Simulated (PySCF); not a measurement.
Level of theory: PBE0-D3(BJ)/def2-TZVP // PBE0-D3(BJ)/def2-SVP in PySCF. All species are isolated molecules in the gas phase. One relaxed conformer stands for a flexible species; it need not be the lowest. Delta-SCF ions had no search for a lower state. 

Reference species: [Ga(H)3(CH3CN)] (neutral, multiplicity 1).

The vertical ionisation energy (Delta-SCF) comes out as 9.53 eV and the HOMO–LUMO gap is 6.78 eV.

Changed species: [Ga(H)3(pyridine)] (adduct with pyridine; the reference has adduct with CH3CN).

What does the change do to the vertical ionisation energy (Delta-SCF) and HOMO–LUMO gap?

the vertical ionisation energy (Delta-SCF) decreases by 0.24 eV, to 9.29 eV; the HOMO–LUMO gap drops by 1.54 eV, to 5.24 eV.
